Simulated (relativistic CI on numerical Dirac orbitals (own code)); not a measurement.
## Line list: Electric-dipole lines, Cn⁸⁸⁺

Method of calculation: Dirac-Coulomb-Breit CI, orbitals from a KLI potential per configuration, model QED, unscaled Slater integrals (own radial code, finite nucleus).

Configurations in the expansion (outside the closed core [Ne]): 3s2.3p6.3d6, 3s2.3p5.3d7, 3s2.3p4.3d8, 3s.3p6.3d7, 3p6.3d8, 3s2.3p6.3d5.4s, 3s.3p5.3d8, 3s2.3p6.3d5.4p, 3s2.3p6.3d5.4d, 3s2.3p4.3d7.4s, 3s2.3p5.3d6.4s, 3s2.3p6.3d5.4f, 3s2.3p6.3d4.4s2, 3s2.3p6.3d5.5s, 3s2.3p5.3d5.4s2, 3s.3p6.3d6.4s. Levels of other configurations are missing.

```csv
λ vac (nm),Lower,Upper,A (s⁻¹),log gf,S velocity/length
0.35860,3s2.3p6.3d6 1I_6 [21],3s2.3p5.3d7 3G°_5 [177],1.63e+14,0.54,0.93
0.35863,3s2.3p6.3d6 3H_5 [19],3s2.3p5.3d7 3F°_4 [176],1.12e+14,0.29,0.93
0.36102,3s2.3p6.3d6 3D_3 [10],3s2.3p5.3d7 3D°_2 [154],1.13e+14,0.04,0.95
0.36110,3s2.3p6.3d6 3H_6 [6],3s2.3p5.3d7 3G°_5 [152],1.59e+14,0.53,0.93
0.36133,3s2.3p6.3d6 3G_5 [7],3s2.3p5.3d7 3G°_5 [152],7.25e+13,0.19,0.97
0.36179,3s2.3p6.3d6 5D_4 [4],3s2.3p5.3d7 3F°_4 [151],7.98e+13,0.15,0.97
0.36184,3s2.3p6.3d6 1G_4 [12],3s2.3p5.3d7 3F°_3 [156],1.52e+14,0.32,0.94
0.36195,3s2.3p6.3d6 5D_3 [5],3s2.3p5.3d7 3F°_4 [151],6.70e+13,0.07,0.99
0.36293,3s2.3p6.3d6 3G_5 [7],3s2.3p5.3d7 3F°_4 [151],6.37e+13,0.05,0.93
0.36429,3s2.3p6.3d6 1I_6 [21],3s2.3p5.3d7 3I°_6 [171],9.19e+13,0.38,0.96
0.37776,3s2.3p5.3d7 5G°_6 [28],3s.3p6.3d7 5F_5 [159],1.72e+14,0.61,0.97
1.0780,3s2.3p6.3d6 3F_4 [1],3s2.3p5.3d7 3D°_3 [39],1.33e+13,0.21,0.82
1.0792,3s2.3p6.3d6 5D_4 [4],3s2.3p5.3d7 3G°_3 [65],7.73e+12,-0.02,0.83
1.0803,3s2.3p6.3d6 3H_6 [6],3s2.3p5.3d7 3G°_5 [69],1.19e+13,0.36,0.80
1.0809,3s2.3p6.3d6 3G_5 [7],3s2.3p5.3d7 3F°_4 [70],1.16e+13,0.26,0.80
1.0967,3s2.3p6.3d6 1I_6 [21],3s2.3p5.3d7 1H°_5 [95],1.11e+13,0.34,0.79
1.0999,3s2.3p6.3d6 3F_4 [1],3s2.3p5.3d7 3F°_4 [37],1.09e+13,0.25,0.91
1.1184,3s2.3p6.3d6 5D_3 [5],3s2.3p5.3d7 3D°_3 [57],6.52e+12,-0.07,0.87
1.1225,3s2.3p6.3d6 3H_6 [6],3s2.3p5.3d7 3H°_6 [60],6.63e+12,0.21,0.85
1.1238,3s2.3p6.3d6 5D_4 [4],3s2.3p5.3d7 3F°_4 [55],4.31e+12,-0.13,0.89
```

Terms are leading LS components. Brackets give the number of a level in order of energy, since labels repeat. The list gives strong lines, with weight on those to low levels, among the lowest 200 of 2758 levels, so that lines to higher ones, which can be the strongest, are missing. Levels whose partners in the same complex of configurations lie outside the list can be far off, and so can their lines. Rates are taken at the computed energies, electric ones in the length gauge. A velocity-to-length ratio far from 1 marks an uncertain rate.

At this charge energies of transitions that change n are usually good to better than 1 %, and those within a shell (Δn = 0) to a few per cent.

LS names give the leading component of a level, which can be under half, so a name can repeat, a term be missing and a line seem to break the LS rules.

Time and hardware: the run behind this needed 3.3 s (wall time) on one thread (processor not recorded).
